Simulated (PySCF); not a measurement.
## Exact simulation of a proton spin system

Molecule: `FCOc1ccccc1`, C7H7FO.

Bonds (- single, = double, # triple, : aromatic): F1-C2, C2-O3, O3-C4, C4:C5, C5:C6, C6:C7, C7:C8, C8:C9, C9:C4. C2 carries H10, H11; C5 carries H12; C6 carries H13; C7 carries H14; C8 carries H15; C9 carries H16.

PySCF 2.14 calculation with spin–spin couplings from B3LYP/pcJ-1 (spin–dipole term only in couplings to heteroatoms), CAM-B3LYP/pcSseg-1 with gauge-including orbitals and geometry: PBE0-D3(BJ)/def2-SVP; one averaged value for each set of equivalent atoms, non-relativistic Hamiltonian, isolated molecule, one conformer.

Scale: TMS for ¹H (reference shieldings calculated alike).

Shifts (ppm): F1 -156.0, H10/H11 5.56, H12/H16 7.21, H13/H15 7.41, H14 7.13.
Couplings (Hz): F1–H10, F1–H11: 61.2; F1–H12, F1–H16: 1.6; F1–H13, F1–H15: 0.5; H10–H11: -4.6; H12–H13, H15–H16: 9.3; H12–H14, H14–H16: 0.8; H12–H15, H13–H16: 0.4; H12–H16: 2.5; H13–H14, H14–H15: 8.2; H13–H15: 1.3.

The 8-spin Hamiltonian (Zeeman plus full scalar coupling among like nuclei) was diagonalised exactly; lines are Lorentzian, 0.4 Hz wide, and the maxima above 3 % are listed with the tallest set to 100.

(1) Give the ¹H peak list of this spin system at 60 MHz.

(2) And at 500 MHz?

(3) Among coupled protons with different shifts, which pair is furthest from first order, and how does the field change that?

## Answers

(1) 
Hz from δ = 0 (height): 454.9 (4), 449.4 (3), 448.9 (4), 447.7 (7), 446.2 (7), 445.7 (8), 445.2 (9), 444.5 (11), 444.3 (11), 444.0 (12), 442.9 (8), 442.2 (4), 439.7 (21), 438.8 (43), 438.2 (37), 437.2 (15), 436.3 (35), 435.5 (42), 435.1 (40), 434.4 (40), 434.0 (30), 433.5 (26), 432.4 (5), 431.0 (6), 430.3 (11), 429.4 (10), 428.8 (9), 428.2 (8), 427.8 (8), 426.7 (9), 426.1 (9), 425.8 (11), 425.4 (11), 424.8 (7), 364.2 (100), 303.0 (100)

(2) 
Hz from δ = 0 (height): 3714.6 (11), 3714.2 (13), 3713.1 (5), 3712.6 (5), 3712.1 (5), 3706.3 (20), 3705.9 (19), 3705.2 (14), 3704.5 (22), 3703.0 (4), 3702.5 (3), 3698.6 (6), 3698.1 (7), 3697.6 (7), 3696.4 (18), 3694.8 (3), 3612.5 (3), 3612.1 (4), 3610.9 (18), 3610.1 (21), 3609.2 (22), 3608.5 (21), 3607.6 (9), 3606.4 (6), 3603.0 (5), 3602.2 (9), 3601.2 (19), 3600.7 (16), 3600.3 (18), 3599.6 (18), 3598.7 (16), 3597.9 (3), 3573.8 (8), 3572.9 (15), 3572.1 (8), 3565.8 (9), 3565.3 (10), 3564.8 (24), 3564.2 (10), 3563.7 (8), 3557.4 (6), 3556.6 (12), 3555.8 (6), 2810.6 (100), 2749.4 (100)

(3) H12 and H13: Δν/J is about 1.3 at 60 MHz (strongly coupled) and 10.8 at 500 MHz (close to first order). J in Hz doesn't depend on the field, while Δν in Hz grows in proportion to it. The system also holds chemically equivalent protons that couple differently to a partner (AA′BB′ or AA′XX′ type), and that part stays second order at any field.

Unscaled 3J(H,H) at this level run about 10 % above measured values.

Wall times with 16 atoms in the input: CAM-B3LYP/pcSseg-1 NMR shielding, 32 s; B3LYP/pcJ-1 indirect spin-spin coupling, 82 s. They ran on one thread (processor not recorded). The times give a sense of scale, and aren't a controlled comparison.
